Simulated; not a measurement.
The numbers below are computed, except where a source is named.
Species: the uranium ion U17+. Configuration: [Kr] 4d10 4f14 5s2 5p5 5d8 (not the ground configuration). Code: a radial shooting solver on a logarithmic mesh with Libxc functionals. Model: scalar-relativistic Kohn-Sham, PBE, spin-polarised, spherical densities, point nucleus; open shells are filled with parallel spins first (spin-orbit coupling, left out, can overturn this in heavy ions).

Unscreened Slater integrals over Kohn-Sham orbitals (hartree). They are taken over the spin-up orbitals.

F0(5d,5d): 1.1061
F2(5d,5d): 0.59184
F4(5d,5d): 0.40775
F0(5d,5p): 1.1655
F2(5d,5p): 0.61797
G1(5d,5p): 0.77407
G3(5d,5p): 0.49250
F0(5d,5s): 1.2116
G2(5d,5s): 0.55368
F0(5p,5p): 1.2396
F2(5p,5p): 0.67181
F0(5p,5s): 1.2992
G1(5p,5s): 0.86555
F0(5s,5s): 1.3730

Derived for the open shells (J is the average intra-shell exchange parameter used in DFT+U). 5p: J = F2/5 = 0.1344 hartree. 5d: Racah B = F2/49 - 5 F4/441 = 0.007455 hartree, C = 35 F4/441 = 0.03236 hartree, C/B = 4.34, F4/F2 = 0.689, J = (F2 + F4)/14 = 0.07140 hartree.

Time and hardware: the run behind this took 0.4 s of wall time on one thread of Arm Neoverse N1. The host was shared with other jobs.
